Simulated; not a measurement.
C7H4BrCoO2⁺, that is Co(C5H4Br)(CO)2 with one electron fewer. Total charge 1; doublet. Geometry r2SCAN-D4/def2-SVP, that of the neutral singlet; atoms count from 1.

Cartesian coordinates in Å:
```
Co 0.2178 -0.6516 -0.2011
C -0.5284 1.1987 -0.7190
Br -0.9591 1.8414 -2.4313
C -1.4573 0.5717 0.1767
C -0.7346 0.3091 1.3666
C 0.6160 0.8145 1.2150
C 0.7425 1.3857 -0.0725
H -2.4985 0.3395 -0.0393
H -1.1260 -0.1895 2.2536
H 1.4017 0.7543 1.9683
H 1.6178 1.8617 -0.5108
C 0.3468 -1.3225 -1.7861
O 0.4281 -1.7605 -2.8502
C 0.7789 -2.0931 0.5604
O 1.1542 -3.0594 1.0698
```

Question: Estimate the Mulliken populations from the PBE0/def2-TZVP orbitals of the program.

Answer: 
```tsv
atom	charge (e)	spin (α − β)	d electrons
Co1	0.46	0.85	7.69
C2	0.20	-0.04	–
Br3	0.07	-0.01	–
C4	-0.16	0.10	–
C5	-0.06	-0.01	–
C6	-0.06	0.01	–
C7	-0.16	0.08	–
H8	0.20	0.00	–
H9	0.19	0.00	–
H10	0.19	0.00	–
H11	0.20	0.00	–
C12	-0.09	-0.05	–
O13	0.03	0.06	–
C14	-0.05	-0.04	–
O15	0.02	0.06	–
```
Mulliken values depend strongly on the basis.

Question: Where does the spin sit?

Answer: Summed by element: Co 0.85, C 0.05, Br -0.01, H -0.01, O 0.12, of 1 unpaired in all. Largest on single atoms: Co1 0.85, C4 0.10, C7 0.08.

Question: And the Mayer bond orders between heavy atoms (over 0.3)?

Answer: Co1–C2 0.42 (2.06 Å); Co1–C4 0.43 (2.11 Å); Co1–C5 0.46 (2.07 Å); Co1–C6 0.45 (2.08 Å); Co1–C7 0.43 (2.11 Å); Co1–C12 0.73 (1.73 Å); Co1–C14 0.73 (1.72 Å); C2–Br3 1.18 (1.88 Å); C2–C4 1.09 (1.43 Å); C2–C7 1.07 (1.44 Å); C4–C5 1.25 (1.42 Å); C5–C6 1.08 (1.45 Å); C6–C7 1.26 (1.41 Å); C12–O13 2.42 (1.15 Å); C14–O15 2.41 (1.15 Å).
